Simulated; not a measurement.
Reaction (redistribution): `F[SiH]1[SiH2]S1` + `C[SiH2][SiH](O)Cl` → `C[SiH]1[SiH2]S1` + `O[SiH](Cl)[SiH2]F`

Isolated molecules relaxed with PBE0-D4/def2-TZVP; ΔE leaves out vibrations. CBS: MP2 limit from def2 TZ/QZ plus the TZ coupled-cluster correction, frozen cores. Functionals use def2-TZVPP. Each species was taken in one conformer, which may not be the lowest.

| level | ΔE (kcal/mol) |
| --- | --- |
| r2SCAN0-D4 | 1.6 |
| B2PLYP | 1.3 |
| LC-ωPBE | 1.5 |
| HF/CBS(def2) | 0.5 |

**Question.** What does CCSD(T)/CBS give? (Best estimate.)

**Answer.** The program gave: +1.3 kcal/mol. The listed levels differ from it by 0.3, 0.0, 0.2, -0.8 kcal/mol.

Largest T1 diagnostic among the species: 0.014.

Leaving LDA and LC-ωPBE aside and taking each functional with its dispersion term where it has one, the values, not all of them listed here, spread over 0.8 kcal/mol, from BHLYP-D4 to B97M-V.

CCSD(T)/CBS has its own doubt, a few kJ/mol and more with outer-core shells, so smaller differences from it don't rank the levels.

Wall times of runs on species here (7 to 12 atoms): LC-wPBE/def2-TZVPP single point (4 runs), 2.3 to 4.6 s each; CCSD(T)/def2-TZVPP single point (4 runs), 45 s to 8 min each. They ran on 2 to 4 threads of various Arm Neoverse and Intel Xeon processors. The hosts were shared, and the program was a development build.
